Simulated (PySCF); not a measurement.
Isomers of C5H7ClN2Si, one GFN2-xTB conformer each. Single-point energies are computed at CAM-B3LYP/def2-SVPD (PySCF, gas phase, no added dispersion term), electronic only.

| SMILES | GFN2-xTB relative energy (kcal/mol) |
| --- | --- |
| [SiH3]Nc1ccc(Cl)nc1 | 15.3 |
| N#CC(C#N)[C@@H](Cl)C[SiH3] | 88.7 |
| C=Cc1cnc(Cl)n1[SiH3] | 22.4 |
| C=Cc1nccn1[SiH2]Cl | 0.0 |
| C=Cc1c(Cl)ncn1[SiH3] | 23.1 |
| C=C(Cl)c1cncn1[SiH3] | 22.5 |

Conformers: `[SiH3:1][NH:2][c:3]1[cH:4][cH:5][c:6]([Cl:7])[n:8][cH:9]1` with Si1–N2–C3–C4 2°; `[N:1]#[C:2][CH:3]([C:4]#[N:5])[C@@H:6]([Cl:7])[CH2:8][SiH3:9]` with C2–C3–C6–Cl7 173°, C3–C6–C8–Si9 -174°; `[CH2:1]=[CH:2][c:3]1[cH:4][n:5][c:6]([Cl:7])[n:8]1[SiH3:9]` with C1–C2–C3–C4 -1°; `[CH2:1]=[CH:2][c:3]1[n:4][cH:5][cH:6][n:7]1[SiH2:8][Cl:9]` with C1–C2–C3–N4 -3°, C6–N7–Si8–Cl9 1°; `[CH2:1]=[CH:2][c:3]1[c:4]([Cl:5])[n:6][cH:7][n:8]1[SiH3:9]` with C1–C2–C3–C4 -3°; `[CH2:1]=[C:2]([Cl:3])[c:4]1[cH:5][n:6][cH:7][n:8]1[SiH3:9]` with C1–C2–C4–C5 -19°.

Task: What does CAM-B3LYP/def2-SVPD give for the same structures?

Result: 
```
                    SMILES  CAM-B3LYP/def2-SVPD E (Eh)  CAM-B3LYP/def2-SVPD (kcal/mol)  GFN2-xTB (kcal/mol)  point group
        C=Cc1nccn1[SiH2]Cl                 -1053.40767                             0.0                  0.0      near Cs
       [SiH3]Nc1ccc(Cl)nc1                 -1053.38007                            17.3                 15.3      near Cs
      C=Cc1c(Cl)ncn1[SiH3]                 -1053.35128                            35.4                 23.1      near Cs
      C=C(Cl)c1cncn1[SiH3]                 -1053.34839                            37.2                 22.5           C1
      C=Cc1cnc(Cl)n1[SiH3]                 -1053.34709                            38.0                 22.4            –
N#CC(C#N)[C@@H](Cl)C[SiH3]                 -1053.30524                            64.3                 88.7           C1
```

Both levels put the same isomer lowest; measured from each level's own lowest isomer, the values differ by up to 24.4 kcal/mol (N#CC(C#N)[C@@H](Cl)C[SiH3]: 88.7 against 64.3). As drawn, the lowest has an aromatic ring and a C=C bond outside aromatic rings, which the highest lacks; the highest has a C≡N group and an Si–C bond, which the lowest lacks. Neighbours under 2.5 kcal/mol apart (C=Cc1c(Cl)ncn1[SiH3] and C=C(Cl)c1cncn1[SiH3]; C=C(Cl)c1cncn1[SiH3] and C=Cc1cnc(Cl)n1[SiH3]) can change places with a better method, another conformer or zero-point energy.

Task: Which frontier levels, dipoles and rotational constants go with these structures?

Result: 
```csv
SMILES,"HOMO (eV, CAM-B3LYP/def2-SVPD)",LUMO (eV),dipole (D),"A, B, C (MHz)"
C=Cc1nccn1[SiH2]Cl,-7.53,-0.03,2.53,"2378, 751.1, 574.9"
[SiH3]Nc1ccc(Cl)nc1,-7.54,0.03,4.57,"4642, 504.6, 457.5"
C=Cc1c(Cl)ncn1[SiH3],-7.48,0.02,4.70,"2037, 877.0, 617.6"
C=C(Cl)c1cncn1[SiH3],-7.71,-0.17,2.30,"1630, 1191, 711.5"
C=Cc1cnc(Cl)n1[SiH3],-7.41,0.03,3.50,"2098, 893.6, 631.4"
N#CC(C#N)[C@@H](Cl)C[SiH3],-10.77,0.14,3.23,"1471, 806.7, 662.9"
```

Time and hardware: 6 timed runs behind this (TDDFT CAM-B3LYP/def2-SVPD; inputs of 16 atoms) took 64 s to 2.7 min of wall time each (median 2.3 min), on one thread of various Arm Neoverse and Intel Xeon processors. The hosts were shared with other jobs, which can slow a run.
